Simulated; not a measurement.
Results of a calculation; reference values are marked as such.
Species: Cm I. Configuration: [Rn] 5f7 6d1 7s2. Code: a radial shooting solver on a logarithmic mesh with Libxc functionals. Model: Dirac Kohn-Sham, LDA (Slater exchange, Perdew-Wang correlation), spin-unpolarised, spherical densities, finite nucleus; open shells fill j = l - 1/2 first; Fermi nuclear charge, rms radius 5.8153 fm.

Normalised radial functions P(r) = r R(r) (large component), r in bohr:

r	6d3/2
0.0007229	0.0000
0.0009955	0.0000
0.001371	0.0000
0.001888	0.0001
0.0026	0.0002
0.003581	0.0004
0.004931	0.0008
0.006791	0.0016
0.009352	0.0034
0.01288	0.0072
0.01774	0.0146
0.02442	0.0284
0.03363	0.0514
0.04632	0.0837
0.06379	0.1154
0.08714	0.1201
0.12	0.0627
0.1653	-0.0605
0.2276	-0.1653
0.3134	-0.1169
0.4316	0.0959
0.5944	0.2616
0.8186	0.1536
1.127	-0.1803
1.552	-0.4911
2.138	-0.6107
2.944	-0.5468
4.054	-0.3898
5.583	-0.2200
7.689	-0.0916
10.59	-0.0255

6d3/2: eigenvalue -2.423 eV, 3 radial nodes at r = 0.143, 0.380, 0.961 bohr, <r> = 3.05 bohr, 90 % of the charge inside 4.92 bohr.

Cost: the run behind this took 0.2 s (wall time) on one thread (processor not recorded).
